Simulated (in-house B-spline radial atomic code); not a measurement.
## Binding energies in Hs3+

NIST's tabulated ground configuration is [Rn] 5f14 6d4 7s1; each binding energy is the energy of the ion with one electron taken from that subshell, relaxed, less that of the parent. Computed with a radial B-spline atomic code at the basis-set limit: Dirac-Hartree-Fock, average of configuration, Fermi nucleus of rms radius 5.96664 fm. Energies include first-order Breit, QED and recoil terms.

```csv
subshell,X-ray name,binding energy (eV),-ε (eV),relaxation (eV)
2p1/2,L2,33747.4,34039.8,81.8
2p3/2,L3,25029.9,25201.5,71.1
3p3/2,M3,6740,6801.1,39.8
4p3/2,N3,1843.6,1867.9,19.6
4f5/2,N6,904.6,925.6,20.9
4f7/2,N7,876.4,896.5,20.5
5p1/2,O2,599.6,612.4,9.8
5p3/2,O3,437.5,446.5,7.9
6p1/2,P2,112.3,115.3,2.4
5f5/2,-,85.11,90.11,5.22
5f7/2,-,80.71,85.40,4.99
6p3/2,P3,80.04,81.68,1.52
6d,-,38.49,39.19,0.72
7s,-,36.05,36.41,0.25
```

Relaxation = -ε minus the binding energy without Breit, QED and recoil terms.

Question: What does it cost to remove both a 5f7/2 and a 6d electron?

Answer: 133.29 eV, which is 14.09 eV more than the two single binding energies together.

Question: What does it cost to remove both a 4f7/2 and a 6p1/2 electron?

Answer: 1007.7 eV, which is 19.02 eV more than the two single binding energies together.

Timing: 42 timed runs behind this took 1.1 to 2.3 s of wall time each (median 1.2 s), on one thread (processor not recorded).
